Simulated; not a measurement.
Am27+, 68 electrons, occupied as [Xe] 4f14.

All-electron calculation, scalar-relativistic Kohn-Sham, PBE, spin-unpolarised, spherical densities, point nucleus. Program: a radial shooting solver on a logarithmic mesh with Libxc functionals.

Energy parts (hartree):
part                       energy
total                 -30100.1233
kinetic                36031.2822
electron-nucleus      -74933.3805
Hartree                 9273.8987
exchange-correlation    -471.9237

Orbitals (lengths in bohr, moments of r in powers of bohr):
orbital  occ.  eigenvalue (hartree)       <r^4>      <r>      <r^2>
1s          2             -4644.701   1.639e-07  0.01299  0.0002381
2s          2             -900.8082  0.00002209  0.05451   0.003542
2p          6             -743.6059  0.00002087  0.05131   0.003230
3s          2             -249.1390   0.0007755   0.1406    0.02267
3p          6             -205.8472   0.0009500   0.1457    0.02465
3d         10             -170.4421   0.0007346   0.1327    0.02056
4s          2             -83.30673     0.01511   0.3023     0.1030
4p          6             -69.09611     0.02111   0.3264     0.1208
4d         10             -55.55999     0.02558   0.3364     0.1299
4f         14             -41.51677     0.02587   0.3260     0.1232
5s          2             -36.65842      0.2076   0.5924     0.3908
5p          6             -31.67374      0.2997   0.6480     0.4686

The highest occupied level is 5p at -861.89 eV. Summed over all electrons, <r^2> = 7.973 bohr^2, which gives a Langevin (diamagnetic) susceptibility term of -6.31 x 10^-6 cm^3/mol. For comparison, the ionisation energy in NIST's Atomic Spectra Database is 870 eV (theoretical). In exact Kohn-Sham theory the highest level is minus the ionisation energy; the functional's error, spin-orbit coupling or QED terms that a run lacks, the filling of open shells and the uncertainty of a tabulated value can all part the two.

Beside tabulated values, note that scalar-relativistic runs lack spin-orbit coupling.

Cost: the calculation behind this took 0.21 s on one thread (processor not recorded).
